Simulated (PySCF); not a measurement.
## Nuclear quadrupole coupling in ZnMe2(en)

ZnMe2(en), C₄H₁₄N₂Zn (singlet state).
Structure used (PBE0-D3(BJ)/def2-SVP), in Å, numbered top down from 1:
```xyz
21
C4H14N2Zn angstrom
Zn     0.9923   -0.0116    0.6992
C      0.2967   -0.0495    2.5750
H     -0.8094   -0.0174    2.6229
H      0.6554    0.8040    3.1780
H      0.6002   -0.9561    3.1287
C      2.5278    0.0266   -0.5826
H      2.2071    0.2334   -1.6225
H      3.0762   -0.9325   -0.6152
H      3.2811    0.7949   -0.3341
N     -0.4961    1.4344   -0.2784
C     -1.2594    0.6971   -1.2707
C     -1.6410   -0.6747   -0.7349
N     -0.4509   -1.4261   -0.3766
H     -1.0894    1.7880    0.4702
H     -0.0041    2.2249   -0.6878
H     -2.1740    1.2205   -1.6083
H     -0.6217    0.5690   -2.1611
H     -2.2477   -0.5477    0.1770
H     -2.2851   -1.1854   -1.4756
H      0.0407   -1.7727   -1.1989
H     -0.6694   -2.2236    0.2157
```

Field gradients from the PBE0/pcSseg-1 (pcSseg-2 on Zn) density (PySCF, non-relativistic), principal values in atomic units, ordered |Vxx| ≤ |Vyy| ≤ |Vzz|:

| atom | Vxx | Vyy | Vzz |
| --- | --- | --- | --- |
| Zn1 | 0.7504 | 1.6009 | -2.3513 |
| N10 | 0.4010 | 0.5739 | -0.9748 |
| N13 | 0.4012 | 0.5714 | -0.9726 |

Task: Find the asymmetry η = (Vxx − Vyy)/Vzz and the couplings χ = eQV/h (234.96 MHz × Q in barn × V in au), with Q(67Zn) = 0.15 b, Q(14N) = 0.02044 b.

Result: 
```tsv
atom	environment	nucleus	η	χzz (MHz)	χxx (MHz)	χyy (MHz)
Zn1	zinc bonded to 2 C and 2 N	67Zn	0.36	-82.87	26.45	56.42
N10	nitrogen bonded to C, Zn and 2 H	14N	0.18	-4.682	1.926	2.756
N13	nitrogen bonded to C, Zn and 2 H	14N	0.17	-4.671	1.927	2.744
```

Task: What is Vzz at N13 in SI units (1 au = 9.71736 × 10²¹ V/m²)?

Result: -0.9726 au = -9.451 × 10²¹ V/m².

Task: What couplings would deuterons (Q(2H) = 0.00286 b) have in place of the hydrogens, at this geometry?

Result: 
| atom | bonded to | bond length (Å) | Vzz (au) | η | χzz (kHz) |
| --- | --- | --- | --- | --- | --- |
| H3 | C2 | 1.108 | 0.3011 | 0.07 | 202 |
| H4 | C2 | 1.105 | 0.3028 | 0.07 | 203 |
| H5 | C2 | 1.105 | 0.3029 | 0.07 | 204 |
| H7 | C6 | 1.108 | 0.3008 | 0.07 | 202 |
| H8 | C6 | 1.105 | 0.3024 | 0.07 | 203 |
| H9 | C6 | 1.104 | 0.3036 | 0.07 | 204 |
| H14 | N10 | 1.019 | 0.3821 | 0.16 | 257 |
| H15 | N10 | 1.017 | 0.3874 | 0.15 | 260 |
| H16 | C11 | 1.107 | 0.2746 | 0.05 | 185 |
| H17 | C11 | 1.103 | 0.2778 | 0.06 | 187 |
| H18 | C12 | 1.103 | 0.2777 | 0.06 | 187 |
| H19 | C12 | 1.106 | 0.2747 | 0.05 | 185 |
| H20 | N13 | 1.019 | 0.3814 | 0.16 | 256 |
| H21 | N13 | 1.017 | 0.3874 | 0.15 | 260 |

Isolated species at its PBE0-D3(BJ)/def2-SVP geometry, gas phase. A larger basis could move these couplings by a tenth or more. Field gradients at transition-metal nuclei can change strongly with the functional.

The PBE0/pcSseg-1 Zn:pcSseg-2 NMR shielding run behind this (21 atoms in its input) took 20 s of wall time on 2 threads of AMD EPYC 9R45, with a peak memory of 2.1 GiB. The host was shared with other jobs, which can slow a run.
